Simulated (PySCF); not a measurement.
Compounds:
1. SMILES C=CO[SiH2]OC, C₃H₈O₂Si
2. SMILES C=N[Si@@H](C)F, C₂H₆FNSi
3. `COC(OC)OC(F)F`, C₄H₈F₂O₃
4. SMILES C=C(CCC#N)C(F)(F)F, C₆H₆F₃N
5. SMILES FC/C=N\[SiH3], C₂H₆FNSi
6. `C(=C)[Si@@H](O)OC`, C₃H₈O₂Si
7. SMILES C/C(=C\C(F)(F)F)CC#N, C₆H₆F₃N

PySCF calculation with geometry: GFN2-xTB and σ from GIAO-PBE0/pcSseg-1; one averaged value for each set of equivalent atoms, no solvent model, one computed conformer, relativity neglected.

Chemical shifts δ = σref − σ; ¹H, ¹³C against TMS, all at this level. Shifts are as computed. Against solution values, carbons near 30 ppm lie about +3 ppm off and those near 130 ppm about +5 ppm (rms about the fit 2.1 ppm; single classes can miss by 10 ppm). Of 1328 compounds with measured shifts, 309 miss one by over three times the rms of a fit or turn the order of signals round; such compounds aren't used in these exercises. Signals without a measured value on file couldn't be tested in this way; 1H shifts scatter by 0.2 ppm about their fit, and single ones miss by 0.5 ppm. OH and NH positions are gas-phase values without hydrogen bonding to other molecules.

**Question.** Which show a ¹H signal below 0.7 ppm from a carbon-bound hydrogen?

**Answer.** 2 (0.36: hydrogen on a methyl carbon bonded to Si).

**Question.** Which show a ¹³C signal between 160 and 185 ppm?

**Answer.** 2 (173.8: C=N carbon); 5 (170.5: C=N carbon).

**Question.** Which show a ¹³C signal below 10 ppm?

**Answer.** 2 (-1.4: methyl carbon bonded to Si).

**Question.** Which give exactly 6 ¹³C signals?

**Answer.** 4 (δ 142.1, 133.3, 132.7, 123.3, 30.4, 19.7); 7 (δ 154.3, 132.1, 129.1, 120.5, 28.3, 20.7).

Run times: 7 timed runs behind this (PBE0/pcSseg-1 NMR shielding; inputs of 11 to 17 atoms) took 16 to 59 s of wall time each (median 18 s), on one thread of various AMD EPYC, Arm Neoverse and Intel Xeon processors. The hosts were shared with other jobs, which can slow a run.
